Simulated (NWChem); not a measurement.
System: C₂H₅S, doublet; SMILES [CH2]CS

```xyz
8

C      0.4140     1.6373    -0.0586
C     -0.6296     0.6072     0.0512
S      0.0559    -1.1132    -0.0812
H      0.8989     2.0351     0.8368
H      0.8757     1.8482    -1.0262
H     -1.3426     0.6467    -0.7875
H     -1.2055     0.6789     0.9849
H      0.8397    -1.0417     1.0162
```
Atoms are numbered in this order, from 1.

All runs: NWChem. Pople sets run with spherical d functions. Spin-unrestricted. Structure relaxed at the PBE0/def2-SVP, spin-unrestricted level. No stability test was run on the SCF state. COSMO at PBE0/6-31G*, default radii, gas-phase geometry; f = (ε − 1)/ε scales the surface charges.

| row | f | electrostatic solvation energy (kcal/mol) |
|---|---|---|
| ε = 1.5 | 0.3333 | -1.18 |
| ε = 2.4 | 0.5833 | withheld |
| ε = 3.9 | 0.7436 | -2.78 |
| ε = 11.7 | 0.9145 | -3.50 |
| ε = 46.7 | 0.9786 | -3.78 |

### Question
Fit a straight line of the last column on the one before it, predict the withheld value, and compare with the run.

### Answer

1. Means of the 4 shown rows: x = 0.74250, y = -2.810. Slope Σ(x − x̄)(y − ȳ)/Σ(x − x̄)² = -1.015/0.2528 = -4.014; intercept 0.170.
2. The shown rows scatter about the line by 0.021 (root mean square); the largest residual is +0.03, at ε = 3.9.
3. At x = 0.5833 (ε = 2.4; inside the shown range) the line gives -2.17.
4. The run gives -2.13, +0.04 from the line, 1.9 times the scatter.
